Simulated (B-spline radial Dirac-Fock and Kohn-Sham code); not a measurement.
## Compton profile of Bh⁹³⁺

System: the Bh⁹³⁺ ion, configuration [Ne] 3s2 3p2 (predicted ground configuration).

Model: the impulse approximation on Dirac-Fock densities. Program: an atomic code on a B-spline grid. pz is in atomic units of momentum; subshell profiles are per electron, for a selection of subshells; open shells are spread over both j values by their weights.

```csv
pz,J total,J 1s1/2,J 3s1/2,J 3p1/2,J 3p3/2
5,0.2406,0.00567,0.0337,0.0243,0.0276
7,0.2240,0.00565,0.0273,0.0237,0.0265
10,0.1950,0.00560,0.0177,0.0217,0.0231
15,0.1490,0.00548,0.00709,0.0158,0.0143
20,0.1160,0.00532,0.00391,0.00906,0.00663
30,0.07735,0.00490,0.00341,0.00201,0.00170
40,0.05099,0.00440,0.00181,0.00101,0.00154
60,0.02192,0.00333,0.000224,0.000818,0.000743
100,0.006563,0.00169,0.000109,0.000206,8.05e-05
```

**Question.** What is the peak value J(0), and which subshell contributes most to it?

**Answer.** J(0) = 0.2601. The 3s1/2 subshell gives the largest part, 32 %.

Mean momentum ⟨p⟩ by subshell (a.u.): 1s1/2 156, 2s1/2 55.6, 2p1/2 70.7, 2p3/2 50.2, 3s1/2 28.5, 3p1/2 33.6, 3p3/2 27.6.

Values without a named source are computed, but for edge energies of neutral atoms, which are taken from tables.
